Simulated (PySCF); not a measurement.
# Radiative rates from a computed spectrum

ZnCl2(NCMe)2, C4H6Cl2N2Zn (singlet state).
SMILES: `CC#[N]->[Zn]([Cl])([Cl])<-[N]#CC`

Method: PySCF, TDDFT B3LYP/def2-SVPD, vertical, gas phase, core orbitals frozen in the response. Isolated species at its PBE0-D3(BJ)/def2-SVP geometry, gas phase. The geometry optimisation had not met its thresholds, so the values belong to a structure short of the stationary point.

Relations used (vacuum, state to state): A = 0.6670 f ν̃² s⁻¹ (ν̃ in cm⁻¹); τ = 1/A; f = (2/3) ΔE |μ|² in atomic units; ∫σ dE = 109.76 f Mb·eV.

The rates are for emission to S0 at the absorption energy, with no other channel.

Energies and rates of the computed singlets with f of 0.002 or more:

```json
{"state": "S1", "E (eV)": "5.27", "A (s⁻¹)": "3.82×10⁶"}
{"state": "S3", "E (eV)": "5.39", "A (s⁻¹)": "1.07×10⁷"}
{"state": "S5", "E (eV)": "5.45", "A (s⁻¹)": "2.63×10⁶"}
{"state": "S6", "E (eV)": "5.47", "A (s⁻¹)": "1.83×10⁷"}
{"state": "S7", "E (eV)": "5.51", "A (s⁻¹)": "4.67×10⁶"}
{"state": "S8", "E (eV)": "5.53", "A (s⁻¹)": "2.82×10⁷"}
{"state": "S9", "E (eV)": "5.56", "A (s⁻¹)": "9.48×10⁶"}
{"state": "S10", "E (eV)": "5.59", "A (s⁻¹)": "1.62×10⁷"}
{"state": "S11", "E (eV)": "5.64", "A (s⁻¹)": "4.64×10⁶"}
{"state": "S14", "E (eV)": "5.73", "A (s⁻¹)": "1.60×10⁷"}
{"state": "S15", "E (eV)": "5.76", "A (s⁻¹)": "3.47×10⁶"}
```

Q: Go back from the rates to the oscillator strengths and transition dipoles.

A: f = A / (0.6670 ν̃²), and |μ| follows from f:

```tsv
state	f	|μ| (D)	τ	main configurations (H = HOMO, L = LUMO)
S1	0.0032	0.40	260 ns	H→L (96%)
S3	0.0085	0.64	94 ns	H-2→L (75%), H→L+1 (20%)
S5	0.0020	0.31	380 ns	H→L+2 (94%)
S6	0.014	0.82	55 ns	H-1→L+1 (93%)
S7	0.0036	0.41	210 ns	H-1→L+2 (42%), H-3→L (35%), H-2→L+1 (16%)
S8	0.021	1.01	35 ns	H-3→L (56%), H-2→L+1 (27%), H-1→L+2 (15%)
S9	0.0071	0.58	110 ns	H-2→L+2 (40%), H-2→L+1 (31%), H-1→L+2 (18%)
S10	0.012	0.75	62 ns	H-2→L+2 (55%), H-1→L+2 (21%), H-2→L+1 (19%)
S11	0.0034	0.40	220 ns	H→L+3 (71%), H-3→L+1 (19%)
S14	0.011	0.72	62 ns	H-3→L+2 (63%), H-1→L+3 (24%)
S15	0.0024	0.33	290 ns	H-2→L+3 (87%), H-3→L+2 (8%)
```

Q: Suppose S1 emitted 0.3 eV lower with the same transition dipole. How would A change?

A: At fixed |μ|, A goes as the cube of the energy: (4.97/5.27)³ = 0.84, which makes τ about 310 ns.

Q: By what factor does the largest A in the list exceed the smallest?

A: S8 has 11 times the rate of S5.

Q: What is the integrated cross-section of all computed states together?

A: Σf = 0.090 over S1 to S15, so 109.76 × Σf ≈ 9.91 Mb·eV.

Time: 94 s wall (grids of density and orbitals included); peak memory 1.2 GiB. Hardware: one thread, Arm Neoverse V1 (aarch64), shared host with 32 logical CPUs at a one-minute load of 11.
